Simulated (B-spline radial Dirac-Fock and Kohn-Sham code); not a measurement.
Sg⁴⁺: non-radiative channels of the 4s vacancy

System: seaborgium as Sg⁴⁺ in the configuration 1s2 2s2 2p6 3s2 3p6 3d10 4s2 4p6 4d10 4f14 5s2 5p6 5d10 5f14 6s2 6p6 6d2 (predicted ground configuration).

Input of the calculation (task.json; shells as n, l, electrons):

```json
{"items": [{
  "Z": 106,
  "q": 4,
  "cfg": [[1, 0, 2], [2, 0, 2], [2, 1, 6], [3, 0, 2], [3, 1, 6], [3, 2, 10], [4, 0, 2], [4, 1, 6], [4, 2, 10], [4, 3, 14], [5, 0, 2], [5, 1, 6], [5, 2, 10], [5, 3, 14], [6, 0, 2], [6, 1, 6], [6, 2, 2]],
  "A": 269,
  "rrms": 5.9666,
  "do": ["binding", "quiet", "decay"],
  "holes": ["K", "L1", "L2", "L3", "M1", "M2", "M3", "M4", "M5", "N1", "N2", "N3", "N4", "N5", "N6", "N7"]
}]}
```

Run with: `python xray_run.py task.json out`

Calculated with an atomic code on a B-spline grid, using independent-particle radiative and Coulomb Auger rates from relativistic LDA hole-state orbitals, with Dirac-Fock energies. Kinetic energies are configuration averages from the vacuum level; the two-hole energies are estimated from single-hole states.

```csv
transition,kinetic energy (eV),width (meV),share (%)
N1-N2P1,62.69,231,1.6
N1-N3O1,73.84,720,5.1
N1-N2P2,98.20,206,1.4
N1-N2O6,122.6,1540,10.8
N1-N2O7,126.4,1660,11.7
N1-N2P3,126.9,250,1.8
N1-N3O2,171.8,933,6.6
N1-N3O3,317.5,570,4.0
N1-N4O1,422.9,355,2.5
N1-N3O4,462.0,434,3.1
N1-N3O5,483.9,535,3.8
N1-N5O1,513.7,483,3.4
N1-N3P1,593.5,146,1.0
N1-N5O2,611.8,181,1.3
N1-N3P2,628.8,165,1.2
N1-N3O6,653.4,156,1.1
N1-N3O7,657.4,244,1.7
N1-N6N6,772.7,187,1.3
N1-N6N7,796.7,339,2.4
N1-N7N7,823.7,304,2.1
N1-N6O1,974.4,425,3.0
N1-N7O1,999.7,545,3.8
N1-N6O3,1217.9,345,2.4
N1-N7O3,1243.3,327,2.3
```

Coster-Kronig rates are the weakest part of this model and often come out 1.5 to 2.5 times too large. The listed channels hold 79 % of the non-radiative rate. Summed by principal shells, of 14.2 eV in all: NNO 75.3 %, NNP 11.3 %, NNN 8.1 %, NOO 4.4 %, NOP 0.8 %.
